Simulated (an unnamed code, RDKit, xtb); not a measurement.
Molecule: tribromo(methyl)germane, CH3Br3Ge (charge 0, singlet). SMILES: [Br][Ge]([CH3])([Br])[Br]

Atoms: C1, Ge2, Br3, Br4, Br5, H6, H7, H8. Bonds: C1-Ge2, C1-H6, C1-H7, C1-H8, Ge2-Br3, Ge2-Br4, Ge2-Br5.

Optimised bond lengths (Å) and angles (degrees) at several levels: UFF with RDKit; GFN2-xTB with xtb; HF/def2-TZVP with the unnamed code; PBE0/def2-TZVP with the unnamed code; wB97X-V/def2-TZVP with the unnamed code.

```json
[
 {"coordinate": "C1-Ge2", "UFF": "1.944", "GFN2-xTB": "2.007", "HF/def2-TZVP": "1.938", "PBE0/def2-TZVP": "1.933", "wB97X-V/def2-TZVP": "1.928"},
 {"coordinate": "C1-H6", "UFF": "1.109", "GFN2-xTB": "1.086", "HF/def2-TZVP": "1.082", "PBE0/def2-TZVP": "1.090", "wB97X-V/def2-TZVP": "1.092"},
 {"coordinate": "Ge2-Br3", "UFF": "2.327", "GFN2-xTB": "2.339", "HF/def2-TZVP": "2.301", "PBE0/def2-TZVP": "2.297", "wB97X-V/def2-TZVP": "2.287"},
 {"coordinate": "Ge2-C1-H6", "UFF": "109.4", "GFN2-xTB": "109.4", "HF/def2-TZVP": "109.2", "PBE0/def2-TZVP": "108.8", "wB97X-V/def2-TZVP": "109.1"},
 {"coordinate": "H6-C1-H7", "UFF": "109.5", "GFN2-xTB": "109.6", "HF/def2-TZVP": "109.7", "PBE0/def2-TZVP": "110.1", "wB97X-V/def2-TZVP": "109.8"}
]
```
